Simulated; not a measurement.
All-electron atom: Po2+ in [Hg] 5f2 (not the ground configuration). Calculated with a radial shooting solver on a logarithmic mesh with Libxc functionals: scalar-relativistic Kohn-Sham, OLYP, spin-polarised, spherical densities, finite nucleus; open shells are filled with parallel spins first (spin-orbit coupling, left out, can overturn this in heavy ions); Fermi nuclear charge, rms radius 5.5628 fm.

Radial electron density D(r) = 4 pi r^2 rho(r):

```
   r/bohr * D(r) (the largest magnitude, 160, reaches the edge; | marks zero)
  0.00155 |        *
 0.002134 |            *
 0.002939 |                  *
 0.004015 |                         *
 0.005529 |                                *
 0.007614 |                                      *
   0.0104 |                                        *
  0.01432 |                                     *
  0.01973 |                                   *
  0.02717 |                                       *
  0.03711 |                                                  *
  0.05111 |                                                      *
  0.07038 |                                              *
  0.09616 |                                            *
   0.1324 |                                                   *
   0.1824 |                                       *
   0.2511 |                             *
   0.3431 |                                   *
   0.4725 |                      *
   0.6507 |          *
   0.8889 |        *
    1.224 |    *
    1.686 | *
    2.322 |*
    3.172 *
    4.368 *
    6.015 *
    8.217 *
    11.32 *
```

D(r) has 4 maxima, at r = 0.0102, 0.0479, 0.133, 0.338 bohr, and minima at 0.0199, 0.0853, 0.241 bohr, inside which lie 1.87, 10.95, 30.10 electrons.

Cost: the run behind this took 0.46 s on one thread of Arm Neoverse N1. The host was shared, so the time is rough.
